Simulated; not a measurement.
C$_{2}$H$_{6}$GaGeN, SMILES `[CH3][Ga]1[GeH2][C]1=N`. Charge 0, multiplicity 1.

```xyz
11

C    -1.230    0.920   -1.586
Ga   -0.296    0.078   -0.091
Ge    2.187   -0.525    0.562
C     0.361   -0.790    1.522
N    -0.075   -1.269    2.596
H    -1.776    1.798   -1.235
H    -1.945    0.218   -2.017
H    -0.513    1.222   -2.349
H     1.194   -0.965   -0.766
H     1.413    0.957    0.181
H     0.681   -1.644    3.183
```

Task: What are the harmonic wavenumbers in cm⁻¹ at PBE0-D4/def2-TZVP (finite differences of forces, unscaled)? (Estimate.)

Result: Computed: 44, 94, 102, 216, 228, 277, 418, 466, 555, 620, 698, 727, 843, 880, 921, 1008, 1209, 1218, 1442, 1443, 1443, 1516, 1733, 3061, 3154, 3163, 3342.

Task: Is this a minimum?

Result: Yes, all 27 modes are real.

Task: Give the ideal-gas thermochemistry at 298.15 K and 1 bar (rigid rotor, harmonic oscillator; point group Cs, symmetry number 1).

Result: Zero-point energy 184.4 kJ/mol; H(298) − E = 207.9 kJ/mol; entropy 383.6 J/(mol·K), of which translation 174.1, rotation 120.2, vibration 89.3; G(298) − E = 93.5 kJ/mol. Modes under 100 cm⁻¹ are hindered rotations or soft bends, so the harmonic entropy is rough.

Wall times of runs on this molecule (11 atoms): PBE0-D4/def2-TZVP vibrational analysis, 5.5 min; PBE0-D4/def2-TZVP relaxation, 6.5 min. They ran on 4 threads of Arm Neoverse V2. The hosts were shared, so the times are rough. The program was a development build.
